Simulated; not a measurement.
Results of a calculation; reference values are marked as such.
Question: Ionisation of Lr, [Rn] 5f14 7s2 7p1, to Lr+, [Rn] 5f14 7s2, under several functionals. Dirac Kohn-Sham, spin-unpolarised, spherical densities, point nucleus; open shells fill j = l - 1/2 first; a radial shooting solver on a logarithmic mesh with Libxc functionals. The NIST Atomic Spectra Database gives 4.96 eV (measured). Rank these functionals by the error of their Delta-SCF ionisation energy: exchange-only PBE; PBE; BLYP; PW91; LDA (Slater exchange, VWN5 correlation); exchange-only B88; SOGGA.

Answer: From best to worst: LDA (Slater exchange, VWN5 correlation) 4.862 eV (-0.098); PW91 4.745 eV (-0.215); PBE 4.704 eV (-0.256); SOGGA 4.626 eV (-0.334); BLYP 4.606 eV (-0.354); exchange-only PBE 4.143 eV (-0.817); exchange-only B88 4.110 eV (-0.850). Spin polarisation and multiplet splitting are left out, so open shells lie too high by an amount that depends on their filling.

Beside tabulated values, note that spin-unpolarised runs miss the spin-polarisation part of the exchange energy of open shells.

Time and hardware: 14 timed runs behind this needed 0.11 to 0.13 s of wall time each (median 0.12 s), on one thread (processor not recorded).
